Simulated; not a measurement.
Reactions of CH₄AlF (`F[CH2][AlH2]`).

Isolated molecules relaxed with PBE0-D4/def2-TZVP; ΔE leaves out vibrations. CCSD(T)/CBS is the MP2 limit (def2-TZVPP, def2-QZVPP) plus CCSD(T) − MP2 in def2-TZVPP, frozen cores. This one scheme is used for every species. Functionals use def2-TZVPP. Triplets are unrestricted, without spin–orbit coupling. For Br, Ga, Ge outer-core shells are correlated without core-valence functions, which leaves a few kJ/mol of doubt a bond. Scalar relativity is left out up to krypton. Each species was taken in one conformer, which may not be the lowest. Close contacts that the SMILES don't draw, and that count in the energies: H···Al 2.01 Å in `[AlH2][S][AlH][SiH3]`.

| reaction | ωB97X-V (kcal/mol) | r2SCAN-D4 (kcal/mol) | PBE0-D4 (kcal/mol) | MP2/CBS(def2) (kcal/mol) |
| --- | --- | --- | --- | --- |
| `F[CH2][AlH2]` + `FC(F)(F)Br` → `F[CH2][AlH][F]` + `FC(F)Br` | -52.9 | -53.6 | -52.8 | -59.3 |
| `F[CH2][AlH2]` → `[F][AlH2]` + `[CH2]` (triplet) | 44.4 | 35.6 | 41.8 | 38.9 |
| `F[CH2][AlH2]` + `[SiH3][AlH][SH]` → `[AlH2][S][AlH][SiH3]` + `CF` | -35.9 | -38.7 | -38.8 | -39.6 |
| `F[CH2][AlH2]` + `O[SiH2]F` → `FCO[SiH2]F` + `[AlH3]` | 5.6 | 7.0 | 7.0 | 8.7 |
| `F[CH2][AlH2]` + `[OH][GaH2]` → `[OH][GaH][CH2][AlH2]` + H–F | -28.7 | -31.0 | -31.7 | -38.7 |
| `F[CH2][AlH2]` + `C[Si](O)(F)Cl` → `C[Si](F)(Cl)[O][AlH2]` + `CF` | -45.0 | -45.3 | -43.6 | -47.3 |
| `F[CH2][AlH2]` + `N[SiH2]F` → `F[SiH2][NH][AlH2]` + `CF` | -30.6 | -31.3 | -30.1 | -32.8 |
| `F[CH2][AlH2]` → `[AlH3]` + `[CH]F` | 90.9 | 95.3 | 95.7 | 96.6 |
| `F[CH2][AlH2]` + `NB(O)F` → `OB(F)[NH][AlH2]` + `CF` | -30.5 | -30.9 | -29.6 | -32.2 |
| `F[CH2][AlH2]` + `[CH3][GeH3]` → `[CH3][GeH2][CH2][AlH2]` + H–F | -24.5 | -27.0 | -28.0 | -33.4 |

(1) Give the CCSD(T)/CBS values in the same order. (Estimate.)

Largest T1 diagnostic: 0.018, for `[CH]F`.

Answers

(1) The calculation gave: -56.9, 38.9, -37.7, 7.8, -35.1, -46.3, -31.9, 90.0, -31.3, -29.8 kcal/mol.

Wall times of runs on species here (2 to 13 atoms): PBE0-D4/def2-TZVPP single point (24 runs), 0.15 to 8.5 s each; wB97X-V/def2-TZVPP single point (24 runs), 0.4 to 20 s each; MP2/def2-QZVPP single point (16 runs), 7.5 to 48 s each; PBE0-D4/def2-TZVP vibrational analysis (21 runs), 1.2 s to 4.4 min each. They ran on 2 to 4 threads of various AMD EPYC and Arm Neoverse processors (where recorded). Some hosts were shared, and the program was a development build.
